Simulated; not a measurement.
Ca2+, configuration [Ar].

Calculated with a radial shooting solver on a logarithmic mesh with Libxc functionals: non-relativistic Kohn-Sham, r2SCAN, spin-polarised, spherical densities, point nucleus; meta-GGA in the generalised Kohn-Sham scheme.

Energy parts (eV):
total: -18418.865
kinetic: 18401.601
electron-nucleus: -43327.343
Hartree: 7478.067
exchange-correlation: -971.189

Orbitals (lengths in bohr, moments of r in powers of bohr):
| orbital | occ. | eigenvalue (eV) | <r^4> | <r^2> |
|---|---|---|---|---|
| 1s | 2 | -3961.078 | 0.0001664 | 0.008043 |
| 2s | 2 | -432.4927 | 0.04440 | 0.1582 |
| 2p | 6 | -353.9910 | 0.03694 | 0.1331 |
| 3s | 2 | -63.3757 | 3.865 | 1.549 |
| 3p | 6 | -43.7602 | 5.908 | 1.856 |

The highest occupied level is 3p at -43.760 eV. Virial ratio -V/T = 2.00094. The electron density at the nucleus is 5319 e/bohr^3. The density falls to 0.001 e/bohr^3 at r = 2.97 bohr. For comparison, the ionisation energy in NIST's Atomic Spectra Database is 50.913 eV (measured). In exact Kohn-Sham theory the highest level is minus the ionisation energy, but local and semilocal functionals leave it too shallow, through self-interaction and a potential that decays too fast; potentials with the right tail come closer. Summed over all electrons, <r^2> = 15.36 bohr^2, which gives a Langevin (diamagnetic) susceptibility term of -12.2 x 10^-6 cm^3/mol.

Cost: the run behind this took 0.12 s (wall time) on one thread (processor not recorded).
